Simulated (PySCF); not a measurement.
Identify the unknown among the candidates.

All candidates are C3H7FOSi.

- NMR, other nuclei: isotropic shieldings of nuclei other than C and H, by class: 248 (1 O), 327 (1 F), 337 (1 Si) ppm [GIAO PBE0/pcSseg-1]
- Triplet: lowest triplet excitation (Tamm–Dancoff): 7.65 eV [TDA CAM-B3LYP/def2-SVPD]
- XPS: Si2p3/2 108.0, C1s 290.6, C1s 291.1, C1s 292.4, O1s 538.1, F1s 692.2, Si1s 1848.1 eV [ΔSCF SCAN, pcX-2 on the ionised atom, pcseg-1 elsewhere, spin-free X2C, 2p3/2 from a spin–orbit splitting computed afterwards within the 2p shell]
- 13C NMR: chemical shifts (computed TMS as zero) by class: 68.8 (1 C), 29.6 (1 C), 10.7 (1 C) ppm [GIAO PBE0/pcSseg-1]
- UV, first state: lowest singlet excitation: 7.91 eV (157 nm, f = 0.005) [TDDFT CAM-B3LYP/def2-SVPD]
- Rotational structure: rotational constants A, B, C: 5.225, 2.461, 1.977 GHz [PBE0-D3(BJ)/def2-SVP]
- UV, strongest line: among the 10 lowest singlet transitions: S7 at 8.89 eV (139 nm, f = 0.084) [TDDFT CAM-B3LYP/def2-SVPD]

Electronic properties: PySCF, gas phase, density fitting. Levels stand in brackets. One conformer (not necessarily the lowest) at the PBE0-D3(BJ)/def2-SVP geometry, without solvent, vibrations or thermal averaging. NMR classes are plain means over equivalent atoms (diastereotopic ones count apart unless rotation or inversion swaps them), as if these changed places fast.

Question: Which candidate is it?
A. `FC/C=C\O[SiH3]`
B. `CO[C@@]1(F)C[SiH2]1`
C. `F[C@@H]1C[C@H]1O[SiH3]`
D. `F[Si@H]1CCCO1`
E. `F[C@@H]1CCO[SiH2]1`

Answer: D. It is `F[Si@H]1CCCO1`. Numbering: `[F:1][Si@H:2]1[CH2:3][CH2:4][CH2:5][O:6]1`. Its formula, C3H7FOSi, gives 1 degree of unsaturation: 1 ring and 0 π bonds in the structure found. 3 carbons fall into 3 classes; from least to most shielded: ring sp3 carbon bound to oxygen [C5] (68.8 ppm), ring CH2 carbon [C4] (29.6 ppm), ring sp3 carbon bound to silicon [C3] (10.7 ppm). The other shieldings belong to: 248 ppm, silyl ether oxygen [O6]; 327 ppm, silicon-bound fluorine [F1]; 337 ppm, fluorine-bound silicon [Si2]. The core levels belong to: Si2p3/2 108.0 eV, fluorine-bound silicon [Si2]; C1s 290.6 eV, sp3 carbon bound to silicon [C3]; C1s 291.1 eV, ring CH2 carbon [C4]; C1s 292.4 eV, sp3 carbon bound to oxygen [C5]; O1s 538.1 eV, silyl ether oxygen [O6]; F1s 692.2 eV, silicon-bound fluorine [F1]; Si1s 1848.1 eV, fluorine-bound silicon [Si2]. The optimised geometry has point group C1 and is an asymmetric top.

The others, at the same levels:
- `F[C@@H]1CCO[SiH2]1` fails: its computed 13C shifts are 88.7 (1 C), 68.1 (1 C), 39.1 (1 C) ppm, core binding energies are Si2p3/2 107.4, C1s 291.1, C1s 292.3, C1s 292.5, O1s 538.0, F1s 692.2, Si1s 1847.2 eV and lowest singlet excitation is 7.08 eV (175 nm, f = 0.005) (against 7.91 eV).
- `FC/C=C\O[SiH3]` fails: its computed 13C shifts are 149.8 (1 C), 114.7 (1 C), 75.6 (1 C) ppm, core binding energies are Si2p3/2 108.0, C1s 290.2, C1s 292.3, C1s 292.9, O1s 538.8, F1s 691.9, Si1s 1847.8 eV and lowest singlet excitation is 6.18 eV (201 nm, f = 0.007) (against 7.91 eV).
- `CO[C@@]1(F)C[SiH2]1` fails: its computed 13C shifts are 109.9 (1 C), 50.3 (1 C), 3.8 (1 C) ppm, core binding energies are Si2p3/2 106.8, C1s 290.3, C1s 292.1, C1s 293.5, O1s 538.8, F1s 692.1, Si1s 1846.5 eV and lowest singlet excitation is 6.25 eV (198 nm, f = 0.141) (against 7.91 eV).
- `F[C@@H]1C[C@H]1O[SiH3]` fails: its computed 13C shifts are 72.7 (1 C), 54.0 (1 C), 17.5 (1 C) ppm, core binding energies are Si2p3/2 107.6, C1s 291.0, C1s 292.5, C1s 293.0, O1s 538.4, F1s 692.7, Si1s 1847.5 eV and lowest singlet excitation is 7.04 eV (176 nm, f = 0.002) (against 7.91 eV).

Each candidate is one conformer, not necessarily the lowest. The conformers computed, where there is a choice (atom-mapped SMILES and torsion angles):
- `[F:1][CH2:2]/[CH:3]=[CH:4]\[O:5][SiH3:6]`: F1–C2–C3–C4 125°, C3–C4–O5–Si6 -161°
- `[CH3:1][O:2][C@@:3]1([F:4])[CH2:5][SiH2:6]1`: C1–O2–C3–F4 -67°
- `[F:1][C@@H:2]1[CH2:3][C@H:4]1[O:5][SiH3:6]`: C3–C4–O5–Si6 152°

The conformers of `F[Si@H]1CCCO1` and `F[C@@H]1CCO[SiH2]1` aren't listed.

Time and hardware: 16 timed runs behind this (inputs of 13 atoms) took 17 s to 2.6 min of wall time each (median 51 s), on one thread of various Arm Neoverse processors. Among them: PBE0/pcSseg-1 NMR shielding (5 runs), 17 to 33 s each; PBE0-D3(BJ)/def2-SVP geometry optimisation, 44 s; TDDFT CAM-B3LYP/def2-SVPD (5 runs), 1.7 to 2.6 min each. This isn't a like-for-like benchmark. The hosts were shared with other jobs, which can slow a run.
